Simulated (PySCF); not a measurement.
Geometry:
```tsv
atom	x (Å)	y (Å)	z (Å)
Cl1	-1.621	0.332	-1.926
C2	-1.698	0.192	-0.150
Cl3	-1.673	1.792	0.638
Si4	-0.206	-0.837	0.464
Ge5	1.797	0.303	-0.132
H6	-2.668	-0.262	0.089
H7	-0.336	-0.985	1.946
H8	-0.292	-2.185	-0.174
H9	1.891	0.454	-1.658
H10	3.004	-0.518	0.359
H11	1.838	1.689	0.529
```

Geometry: PBE0-D3(BJ)/def2-SVP; GIAO shifts from PySCF 2.14, gas phase, non-relativistic, averaged over equivalent atoms.

At KT3/pcSseg-1 (160 basis functions, 36 s wall time on 1 thread of an Arm Neoverse N1, shared host):
```json
{"atoms": "Cl1/Cl3", "δ (ppm)": "238.8"}
{"atoms": "C2", "δ (ppm)": "74.7"}
{"atoms": "Si4", "δ (ppm)": "-41.6"}
{"atoms": "Ge5", "δ (ppm)": "-348.8"}
{"atoms": "H6", "δ (ppm)": "6.04"}
{"atoms": "H7/H8", "δ (ppm)": "4.30"}
{"atoms": "H9/H10/H11", "δ (ppm)": "3.53"}
```

Chemical shifts δ = σref − σ; ³⁵Cl (σref 934.56) vs HCl; ¹³C (σref 182.31) and ²⁹Si (σref 365.51) and ¹H (σref 31.32) vs TMS; ⁷³Ge (σref 1320.18) against GeMe4, all at this level.

Estimate the result of repeating the calculation with PBE0/def2-TZVP.

## Answers


| atoms | δ at PBE0/def2-TZVP | change |
| --- | --- | --- |
| Cl1/Cl3 | 226.9 | -11.9 |
| C2 | 70.1 | -4.6 |
| Si4 | -44.1 | -2.5 |
| Ge5 | -344.3 | +4.5 |
| H6 | 5.76 | -0.28 |
| H7/H8 | 4.71 | +0.41 |
| H9/H10/H11 | 3.92 | +0.39 |

Scale: ³⁵Cl (932.72 ppm) against HCl; ¹³C (186.65 ppm), ²⁹Si (331.56 ppm), ¹H (31.48 ppm) against TMS; ⁷³Ge (1373.59 ppm) vs GeMe4 (reference shieldings calculated alike).

The largest change is at Cl1/Cl3 (chlorine bonded to C). Cost: 226 basis functions, 40 s wall time on 1 thread of an Arm Neoverse V2, shared host.

Relativistic effects, spin–orbit coupling among them, are left out; they matter for Ge and for the light atoms bonded to it. Carbons that carry Cl, above all several Cl atoms, come out too deshielded, partly because spin–orbit coupling is missing.
